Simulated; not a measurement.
Species: Er. Configuration: [Xe] 4f12 6s1.5 5d0.5 (fractional occupations, a model configuration).

All-electron calculation, scalar-relativistic Kohn-Sham, BLYP, spin-unpolarised, spherical densities, point nucleus. Program: a radial shooting solver on a logarithmic mesh with Libxc functionals.

Energy parts (eV):
part                      energy
total                 -356120.31
kinetic                386162.49
electron-nucleus      -874047.01
Hartree                139342.22
exchange-correlation    -7578.02

Orbitals (lengths in bohr, moments of r in powers of bohr):
orbital  occ.  eigenvalue (eV)   <1/r>
1s          2        -57383.17   77.58
2s          2        -9639.786   18.06
2p          6        -8525.645   16.68
3s          2        -2159.340   6.658
3p          6        -1820.522   6.220
3d         10        -1396.583   5.896
4s          2        -425.3733   2.812
4p          6        -313.9560   2.572
4d         10        -164.8041   2.271
4f         12          -2.6354   1.641
5s          2         -51.3187   1.058
5p          6         -25.8633  0.8699
5d        0.5          -0.7182  0.3674
6s        1.5          -3.6832  0.3117
6p          0          -1.0343  0.2022

The highest occupied level is 5d at -0.718 eV. The configuration is held as typed, so some empty levels lie below it. Summed over all electrons, <r^2> = 77.11 bohr^2, which gives a Langevin (diamagnetic) susceptibility term of -61.1 x 10^-6 cm^3/mol.

Run on one thread of a shared host, so times are rough (Arm Neoverse V2): 0.2 s of CPU time, 0.2 s wall, 16 iterations on 2728 mesh points.
